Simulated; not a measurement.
Species: C₃H₇N, SMILES `C=CNC` with one electron removed (charge 1, multiplicity 2), formula C3H7N.

Task: How many basis functions does frozen-core CCSD(T)/def2-TZVPP // B3LYP-D3(BJ)/def2-TZVP use, how many core orbitals are frozen, and how many electrons are correlated?

Result: 222 basis functions and 4 frozen orbitals, which leaves 23 correlated electrons. Core time is of the order of minutes.
